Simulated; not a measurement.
Gas-phase electronic energies from the program, PBE0-D4/def2-TZVP geometries. CCSD(T)/CBS adds triple-zeta CCSD(T) − MP2 to the extrapolated MP2 energy (def2 sets, frozen cores). DFT in def2-TZVPP. def2 core potentials past Kr. For Ge, In outer-core shells are correlated without core-valence functions, which leaves a few kJ/mol of doubt a bond. Scalar relativity is left out up to krypton. One conformer a species, not always the lowest.

`CC[O][InH2]` + `C[O][GeH]([OH])[Cl]` → `C[O][GeH]([Cl])[O]C` + `C[O][InH2]`  (substitution at a C–C bond)

```
    level  ΔE (eV)
r2SCAN-D4     0.65
  ωB97X-V     0.62
  ωB97M-V     0.65
      PBE     0.64
```

Task: What does CCSD(T)/CBS give? (An estimate is asked.)

Result: The calculation gave: +0.68 eV. The listed levels differ from it by -0.03, -0.06, -0.03, -0.04 eV.

Largest T1 diagnostic among the species: 0.017.

In def2-TZVPP, CCSD(T) changes the Hartree–Fock value by +0.09 eV (the triples alone add +0.01 eV) and MP2 changes it by +0.14 eV.

CCSD(T)/CBS has its own doubt, a few kJ/mol and more with outer-core shells, so smaller differences from it don't rank the levels.

Wall times of runs on species here: PBE0-D4/def2-TZVP vibrational analysis (3 runs), 48 s to 5.3 min each. They ran on 2 to 4 threads of Arm Neoverse V2 or Intel Xeon Platinum 8259CL (where recorded). Some shared hosts; development build.
